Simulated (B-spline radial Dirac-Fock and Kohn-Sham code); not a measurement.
## The M5-N45N45 Auger spectrum of Fm²⁺

System: Fm²⁺ in the configuration 1s2 2s2 2p6 3s2 3p6 3d10 4s2 4p6 4d10 4f14 5s2 5p6 5d10 5f12 6s2 6p6, inside a Watson sphere of charge -2 and radius 2.4 Å (a model of the Madelung potential; inside it an electron's potential energy is raised by 12.0 eV).

Input of the calculation (task.json; shells as n, l, electrons):

```json
{"items": [{
  "Z": 100,
  "q": 2,
  "cfg": [[1, 0, 2], [2, 0, 2], [2, 1, 6], [3, 0, 2], [3, 1, 6], [3, 2, 10], [4, 0, 2], [4, 1, 6], [4, 2, 10], [4, 3, 14], [5, 0, 2], [5, 1, 6], [5, 2, 10], [5, 3, 12], [6, 0, 2], [6, 1, 6]],
  "A": 257,
  "rrms": 5.8852,
  "watson": [-2, 2.4],
  "do": ["binding", "quiet", "double"]
}]}
```

Command: `python xray_run.py task.json out`

Calculated with a radial B-spline solver, using relaxed Dirac-Fock hole states (ΔSCF) with Breit and QED corrections and a finite nucleus. The two-hole levels come from diagonalising the Coulomb interaction among the jj configurations; intensities are independent-particle Coulomb rates. Kinetic energies are from the vacuum level. Electron correlation is not included. Open outer shells are spectators and are not coupled to the holes.

| kinetic energy (eV) | J | leading jj holes (weight) | leading LS term (weight) | intensity (%) |
| --- | --- | --- | --- | --- |
| 2293.3 | 0 | N4N4 (1.00) | ³P0 (0.53) | 0.2 |
| 2306.6 | 2 | N4N4 (1.00) | ³F2 (0.63) | 0.5 |
| 2367.9 | 4 | N4N5 (1.00) | ¹G4 (0.84) | 21.4 |
| 2368.7 | 1 | N4N5 (1.00) | ³P1 (1.00) | 6.4 |
| 2371.0 | 2 | N4N5 (1.00) | ³P2 (0.51) | 10.0 |
| 2376.3 | 3 | N4N5 (1.00) | ³F3 (1.00) | 10.4 |
| 2425.7 | 0 | N5N5 (1.00) | ¹S0 (0.53) | 5.6 |
| 2437.0 | 2 | N5N5 (1.00) | ¹D2 (0.49) | 18.9 |
| 2441.7 | 4 | N5N5 (1.00) | ³F4 (0.84) | 26.7 |

The strongest line, by its leading LS label ³F4, lies at 2441.7 eV. The mean weight of the leading component is 1.00 in jj and 0.71 in LS coupling, so jj labels describe these levels better.
